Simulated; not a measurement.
`C[SiH2]BN` and `C[SiH]([SiH3])BN` differ in one atom or group.

PBE0-D4/def2-TZVP geometries, multiplicity 1. Each molecule was computed in one conformer, which needn't be the lowest.

```tsv
property	`C[SiH2]BN`
HOMO energy (ωB97M-V/def2-TZVPP) / eV	-9.72
LUMO energy (B3LYP/def2-TZVPP) / eV	-0.66
HOMO–LUMO gap (PBE0/def2-TZVPP) / eV	7.10
size of the dipole moment (PBE/def2-TZVPP) / D	2.04
HOMO energy (B3LYP/def2-TZVPP) / eV	-7.38
LUMO energy (ωB97M-V/def2-TZVPP) / eV	1.40
```

Task: What does the change do to each property? (An estimate is asked.)

Result: the program gave:
| property | `C[SiH]([SiH3])BN` | shift |
| --- | --- | --- |
| HOMO energy (ωB97M-V/def2-TZVPP) / eV | -9.35 | 0.37 |
| LUMO energy (B3LYP/def2-TZVPP) / eV | -0.88 | -0.22 |
| HOMO–LUMO gap (PBE0/def2-TZVPP) / eV | 6.60 | -0.50 |
| size of the dipole moment (PBE/def2-TZVPP) / D | 2.32 | 0.28 |
| HOMO energy (B3LYP/def2-TZVPP) / eV | -7.13 | 0.25 |
| LUMO energy (ωB97M-V/def2-TZVPP) / eV | 1.12 | -0.28 |

With PBE0 the HOMO rises by 0.25 eV and the LUMO falls by 0.25 eV, so the gap narrows by about 0.50 eV. PBE moves the HOMO by 0.14 eV and ωB97M-V by 0.37 eV. Dipoles are sizes alone; their direction can turn.

B3LYP here is the variant with VWN-RPA as its local correlation; programs differ in this.

Positive LUMOs are unbound, so they and the gaps depend on the basis.

Wall-clock times of runs on species here (12 to 15 atoms): PBE0-D4/def2-TZVPP single point (2 runs), 4 to 4.2 s each on 2 to 4 threads; B97M-V/def2-TZVPP single point, 15 s on 2 threads; PBE0-D4/def2-TZVP relaxation (2 runs), 26 to 37 s each on 2 to 4 threads; PBE0-D4/def2-TZVP vibrational analysis, 3.2 min on 2 threads. The processor was Arm Neoverse V2. The hosts were shared with other jobs. The program was a development build.
